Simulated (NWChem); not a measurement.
Molecule: C2H9AlO; SMILES of its parts O.[CH3][AlH][CH3]

```xyz
13

Al    -0.1895     0.0798     0.4770
H      0.1852     0.0498     2.0482
C     -0.9045     1.7592    -0.2620
H     -0.3516     2.6479     0.0869
H     -1.9549     1.9043     0.0466
H     -0.8952     1.7749    -1.3653
C     -0.7287    -1.6384    -0.3505
H     -0.6708    -1.6272    -1.4539
H     -1.7835    -1.8603    -0.1088
H     -0.1498    -2.5087     0.0065
O      1.7696     0.0612    -0.1497
H      1.9832    -0.7564    -0.6194
H      2.3745     0.1142     0.6024
```
Atoms are numbered in this order, from 1.

Computed with NWChem. The geometry was optimised at PBE0/def2-SVP. Vzz is the largest principal value of the second derivative of the potential at the nucleus (NWChem prints the opposite sign); η is the asymmetry. Non-relativistic.

Problem. What does the run give for PBE/def2-TZVP? Quantities: Vzz Al1 (a.u.); η Al1; Vzz O11 (a.u.); η O11.

Solution. 
- Vzz Al1 (a.u.) = 1.048
- η Al1 = 0.16
- Vzz O11 (a.u.) = -1.597
- η O11 = 0.69
